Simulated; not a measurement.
The same redistribution along the group B, Al, Ga, In.

Computed with an electronic-structure code on PBE0-D4/def2-TZVP structures; ΔE is electronic, products minus reactants. CCSD(T)/CBS is the MP2 limit (def2-TZVPP, def2-QZVPP) plus CCSD(T) − MP2 in def2-TZVPP, frozen cores. Functionals use def2-TZVPP. Elements past krypton have def2 core potentials. For Ag, Ga, I, In outer-core shells are correlated without core-valence functions, which leaves a few kJ/mol of doubt a bond. Scalar relativity is left out up to krypton.

| reaction | PBE0-D4 (eV) | PBE-D4 (eV) |
| --- | --- | --- |
| `CB(F)F` + `[Ag][I]` → `CB(F)I` + `[F][Ag]` | 2.84 | 2.64 |
| `[CH3][Al]([F])[F]` + `[Ag][I]` → `[CH3][Al]([F])[I]` + `[F][Ag]` | 2.17 | 2.05 |
| `[CH3][Ga]([F])[F]` + `[Ag][I]` → `[CH3][Ga]([F])[I]` + `[F][Ag]` | 1.40 | 1.29 |
| `[CH3][In]([F])[F]` + `[Ag][I]` → `[CH3][In]([F])[I]` + `[F][Ag]` | 0.97 | 0.91 |

(1) Give the CCSD(T)/CBS values in the same order. (An estimate is asked.)

Largest T1 diagnostic: 0.023, for `[F][Ag]`.

## Answers

(1) The program gave: 2.83, 2.24, 1.42, 0.98 eV.

Wall times of runs on species here (2 to 7 atoms): PBE-D4/def2-TZVPP single point (10 runs), 0.6 to 2.4 s each; PBE0-D4/def2-TZVP vibrational analysis (10 runs), 5.5 s to 2.4 min each. They ran on 2 to 4 threads of various AMD EPYC, Arm Neoverse and Intel Xeon processors (where recorded). Some hosts were shared, and the program was a development build.
